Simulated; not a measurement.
The numbers below are computed, except where a source is named.
All-electron atom: Sr in [Kr] 5s1.75 5p0.25 (fractional occupations, a model configuration). Level of theory: Dirac Kohn-Sham, OLYP, spin-unpolarised, spherical densities, finite nucleus; open shells are shared between the two j in proportion to 2j + 1; Fermi nuclear charge, rms radius 4.224 fm (a radial shooting solver on a logarithmic mesh with Libxc functionals).

Spin-orbit splittings of the eigenvalues, e(l+1/2) - e(l-1/2), with zeta = 2 splitting/(2l+1) and mean radii in bohr:

shell  occ.  splitting (eV)  zeta (eV)  <r> j=l-1/2  <r> j=l+1/2
2p        6           68.39      45.59       0.1475       0.1516
3p        6           10.51      7.005       0.4908       0.5012
3d       10           1.841     0.7366       0.4948       0.4985
4p        6           1.165     0.7768        1.536        1.568
4d        0         0.05078    0.02031        3.429        3.489
5p     0.25         0.05361    0.03574        6.217        6.365

Timing: the calculation behind this took 0.15 s (wall time) on one thread (processor not recorded).
